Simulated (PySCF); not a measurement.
## Relaxation of singlet [AtBr2]-

Level of theory: B3LYP/[At def2-SVPD with ECP60, Br def2-SVPD], scalar-relativistic core potentials, density fitting, no spin–orbit coupling, PySCF. A (50,194) grid was used.

A hand-made bent start, of C2v symmetry, held to at least that symmetry:

```xyz
3
charge -1 multiplicity 1, angstrom
At    0.0000    0.0000   -0.6424
Br    2.1380    0.0000    0.8546
Br   -2.1380    0.0000    0.8546
```

Optimiser trace:
```
step  E − E(last) (kJ/mol)  largest gradient (Eh/bohr)
   0                248.19                     0.06959
   1                147.28                     0.03222
   2                 92.34                     0.01450
   3                 55.12                     0.01952
   4                 40.15                     0.01765
   5                 31.47                     0.01485
   6                 15.94                     0.01226
   7                  2.21                     0.00582
   8                  0.09                     0.00132
   9                  0.00                     0.00013
  10                  0.00                     0.00001
```

It ends at D∞h with At–Br 2.865 Å (×2); Br–At–Br 180.0° (after a last refinement on a finer grid). A frequency run shows a minimum. Other isomers or separated fragments may lie lower.

Spin–orbit coupling, left out here, can matter for elements this heavy.

Time and hardware: of two timed runs behind this (inputs of 3 atoms), the shorter took 16 s of wall time and the longer 24 s, on 4 threads (processor not recorded).
